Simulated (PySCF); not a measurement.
Screening by computed properties: pick the candidate that meets the target.

All species are isolated and taken at one optimised geometry, non-relativistic unless stated; the electronic structure was computed with PySCF and density fitting.

The conformers computed, where there is a choice (atom-mapped SMILES and torsion angles):
- `[CH3:1][P@:2](=[O:3])([OH:4])[c:5]1[cH:6][cH:7][n:8][cH:9][cH:10]1`: C1–P2–C5–C6 -114°, H–O4–P2–C1 137°
- `[CH3:1][O:2][c:3]1[cH:4][c:5]([Cl:6])[cH:7][c:8]([F:9])[p:10]1`: C1–O2–C3–C4 180°
- `[CH3:1][C@@H:2]1[CH2:3][Si@@H:4]([CH2:5][C:6]2=[CH:7][CH2:8]2)[O:9]1`: C3–Si4–C5–C6 40°, Si4–C5–C6–C7 -82°
- `[CH2:1]=[CH:2][CH2:3][Si@@H:4]1[CH2:5][CH2:6][C@H:7]1[CH:8]=[O:9]`: C1–C2–C3–Si4 -106°, C2–C3–Si4–C5 -80°, C6–C7–C8–O9 16°
- `[CH3:1][CH2:2][NH2+:3][CH2:4][CH3:5]`: C1–C2–N3–C4 180°, C2–N3–C4–C5 180°
- `[CH3:1][P@:2](=[O:3])([OH:4])[c:5]1[cH:6][cH:7][cH:8][cH:9][n:10]1`: C1–P2–C5–C6 -35°, H–O4–P2–C1 170°
- `[CH3:1][SiH2:2][SiH:3]([NH:4][SiH3:5])[SiH2:6][CH3:7]`: C1–Si2–Si3–N4 31°, Si2–Si3–N4–Si5 61°, Si2–Si3–Si6–C7 44°
- `[CH2:1]=[CH:2][O:3]/[C:4]([SiH3:5])=[C:6](/[SiH3:7])[CH:8]=[O:9]`: C1–C2–O3–C4 160°, C2–O3–C4–Si5 155°, C4–C6–C8–O9 169°

(1) Wanted: HOMO–LUMO gap above 6.7 eV (PBE0/pcSseg-1) and smallest rotational constant above 1.7 GHz (GFN2-xTB), at GFN2-xTB geometries. Which candidate meets both?
A. `COc1cc(Cl)cc(F)p1`
B. `[NH2+](CC)CC`
C. `Cc1ccp(C)c1`
D. `C=CC[Si@@H]1CC[C@H]1C=O`
E. `C[P@](=O)(O)c1ccncc1`
F. `C[C@@H]1C[Si@@H](CC2=CC2)O1`

(2) Wanted: dipole moment below 1 D (PBE0/pcSseg-1) and HOMO energy above -7 eV (PBE0/pcSseg-1), at GFN2-xTB geometries. Which candidate meets both?
A. `CC1=CP(C)C=C1`
B. `C[P@](=O)(O)C1=CC=NC=C1`
C. `C=CO/C([SiH3])=C(/[SiH3])C=O`
D. `C[P@](=O)(O)c1ccccn1`
E. `c1c(Cl)cc(pc1OC)F`
F. `C[SiH2][SiH](N[SiH3])[SiH2]C`

## Answers

(1) B. Computed values:
```csv
species,HOMO–LUMO gap,smallest rotational constant
COc1cc(Cl)cc(F)p1,5.31 eV,0.474 GHz
Cc1ccp(C)c1,5.48 eV,1.395 GHz
C[P@](=O)(O)c1ccncc1,6.13 eV,0.696 GHz
C=CC[Si@@H]1CC[C@H]1C=O,6.54 eV,0.626 GHz
C[C@@H]1C[Si@@H](CC2=CC2)O1,6.85 eV,0.784 GHz
[NH2+](CC)CC,10.61 eV,1.937 GHz
```

(2) F. Computed values:
```
                     species  dipole moment  HOMO energy
C[SiH2][SiH](N[SiH3])[SiH2]C         0.86 D     -6.79 eV
               CC1=CP(C)C=C1         1.31 D     -6.52 eV
           c1c(Cl)cc(pc1OC)F         2.04 D     -7.06 eV
     C[P@](=O)(O)C1=CC=NC=C1         2.30 D     -7.60 eV
C=CO/C([SiH3])=C(/[SiH3])C=O         2.89 D     -7.21 eV
        C[P@](=O)(O)c1ccccn1         4.75 D     -7.50 eV
```

Cost: 9 timed runs behind this (PBE0/pcSseg-1 NMR shielding; inputs of 15 to 22 atoms) needed 15 s to 1.8 min of wall time each (median 45 s), on one thread of various Arm Neoverse processors (where recorded). Some hosts were shared with other jobs.
